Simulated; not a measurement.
`O=CO[SiH2][SiH2]O` + NH₃ → `N[SiH2]OC=O` + `O[SiH3]`  (cleavage of the Si–Si bond)

Computed with an electronic-structure code on PBE0-D4/def2-TZVP structures; ΔE is electronic, products minus reactants. CCSD(T)/CBS is the MP2 limit (def2-TZVPP, def2-QZVPP) plus CCSD(T) − MP2 in def2-TZVPP, frozen cores. This one scheme is used for every species. DFT in def2-TZVPP. B3LYP here is the variant with VWN-RPA as its local correlation; programs differ in this. One conformer a species, not always the lowest.

Is it downhill or uphill in electronic energy at CCSD(T)/CBS, and by how much? (Best estimate.)

The calculation gave: Downhill: ΔE = -14.2 kcal/mol.

What do these levels give: B3LYP-D4, ωB97X-V, ωB97M-V, HF/def2-QZVPP, HF/CBS(def2), CCSD/CBS(def2)? (Best estimate.)

Computed: B3LYP-D4 -13.0, ωB97X-V -13.8, ωB97M-V -15.1, HF/def2-QZVPP -20.7, HF/CBS(def2) -20.8, CCSD/CBS(def2) -15.2 kcal/mol.

Largest T1 diagnostic among the species: 0.015.

The D4 term adds +2.1 kcal/mol with B3LYP and +1.2 kcal/mol with PBE0; it sums over pairs of atoms, weighted by their polarisabilities, and B3LYP, whose exchange is more repulsive, gets the larger term. From PBE to PBE0 (25 % exact exchange), in def2-TZVPP and without D4, ΔE moves by −2.0 kcal/mol. In def2-TZVPP, CCSD(T) changes the Hartree–Fock value by +5.9 kcal/mol (the triples alone add +1.0 kcal/mol) and MP2 changes it by +3.9 kcal/mol.

Wall times of runs on species here (4 to 12 atoms): PBE0-D4/def2-TZVPP single point (4 runs), 0.46 to 2.1 s each on 2 to 4 threads, plus one NVIDIA H100 GPU for one of the runs; PBE0-D4/def2-TZVP vibrational analysis (2 runs), 7.5 to 22 s each on 2 threads. They ran on AMD EPYC 7R13 or Intel Xeon 6975P-C (where recorded). Some hosts and some GPUs were shared, and the program was a development build.
